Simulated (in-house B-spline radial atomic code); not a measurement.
**Ionising Ac²⁺ with different functionals**

Computed with a radial B-spline atomic code at the basis-set limit: scalar-relativistic (spin-free X2C) Hamiltonian, Fermi nucleus of rms radius 5.66974 fm, spin-polarised at highest spin, spherical fractional occupations for the functionals, and exact exchange of hybrids averaged over the configuration. The ionisation energy is the difference of two self-consistent energies, [Rn] 7s1 → [Xe] 4f14 5d10 6s2 6p6, without Breit or QED terms; ε is the level of the shell that loses the electron (its least bound occupied spin orbital). There is no spin-orbit coupling in this Hamiltonian.

```
   method                    rung  ΔSCF (eV)  -ε(7s) (eV)
     PBE0           global hybrid      17.48        15.51
    B3LYP           global hybrid      17.71        15.49
    TPSSh           global hybrid      17.25        14.98
BHandHLYP           global hybrid      17.41        16.01
  r2SCAN0           global hybrid      17.25        15.61
    B97-1           global hybrid      17.25        15.14
    HSE06  range-separated hybrid      17.51        15.21
    wB97X  range-separated hybrid      17.08        17.01
CAM-B3LYP  range-separated hybrid      17.63        16.54
  LC-wPBE  range-separated hybrid      17.25        17.36
```

Among the functionals, which spreads more, the ΔSCF values or the orbital energies?

The orbital energies: ΔSCF values span about 0.63 eV and the orbital energies 2.37 eV.

How do they compare with the NIST value?

NIST lists 17.44 eV ± 0.006 (semi-empirical, ground level to ground level). Errors run from -0.35 to +0.27 eV; BHandHLYP is closest (-0.02 eV), but part of that can be cancellation, since the calculations leave out Breit-QED terms.

Time and hardware: 10 timed runs behind this took 1.3 to 11 s of wall time each (median 1.7 s), on one thread (processor not recorded).
